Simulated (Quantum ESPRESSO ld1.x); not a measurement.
The numbers below are computed, except where a source is named.
Rn+, configuration [Hg] 6p3 7s2 (not the ground configuration). Code: ld1.x of Quantum ESPRESSO 7.5. Model: scalar-relativistic Kohn-Sham, LDA (Slater exchange, Perdew-Wang correlation), spin-polarised, spherical densities, point nucleus; open shells are filled with parallel spins first.

Radial electron density D(r) = 4 pi r^2 rho(r):

r (bohr),D(r) (e/bohr),spin D(r)
0.0009507,14.66,-0.0000172
0.001125,18.46,-0.0000192
0.00132,22.89,-0.0000196
0.001561,28.49,-0.0000171
0.001832,34.85,-0.00000880
0.00215,42.28,0.00000980
0.002543,51.26,0.0000489
0.002984,60.86,0.000118
0.00353,71.85,0.000249
0.004143,82.82,0.000463
0.004901,94.28,0.000842
0.005751,104.4,0.00144
0.006749,112.9,0.00238
0.007984,119.1,0.00395
0.009369,121.7,0.00623
0.01108,120.7,0.00976
0.01301,116.8,0.0145
0.01539,111.5,0.0213
0.01805,107.9,0.0293
0.02119,108.6,0.0382
0.02506,116.4,0.0470
0.02941,130.4,0.0522
0.03479,148.1,0.0509
0.04083,161.5,0.0408
0.0483,165.2,0.0216
0.05668,156.7,0.00200
0.06651,141.7,-0.00685
0.07868,130.8,0.00836
0.09233,133.7,0.0461
0.1092,147.8,0.0865
0.1282,156.8,0.0910
0.1516,146.3,0.0470
0.1779,119.8,0.000322
0.2088,96.47,0.0168
0.247,92.96,0.113
0.2899,103.9,0.183
0.3429,107.5,0.128
0.4024,91.27,0.0142
0.476,63.52,0.0346
0.5586,43.08,0.250
0.6555,33.97,0.445
0.7754,30.31,0.354
0.91,25.76,0.0600
1.076,18.87,-0.0271
1.263,12.71,0.398
1.494,8.241,1.20
1.754,5.577,1.81
2.058,3.716,1.90
2.434,2.294,1.48
2.857,1.454,0.905
3.379,1.027,0.415
3.966,0.8121,0.145
4.691,0.5826,0.0220
5.505,0.3404,-0.0114
6.46,0.1491,-0.0118
7.642,0.04370,-0.00516
8.968,0.009240,-0.00143
10.61,0.001153,-0.000224

D(r) has 4 maxima, at r = 0.00975, 0.0464, 0.129, 0.327 bohr, and minima at 0.0192, 0.0826, 0.232 bohr, inside which lie 1.87, 10.93, 30.03 electrons.

Run time: the run behind this took 0.93 s of wall time on one thread (processor not recorded).
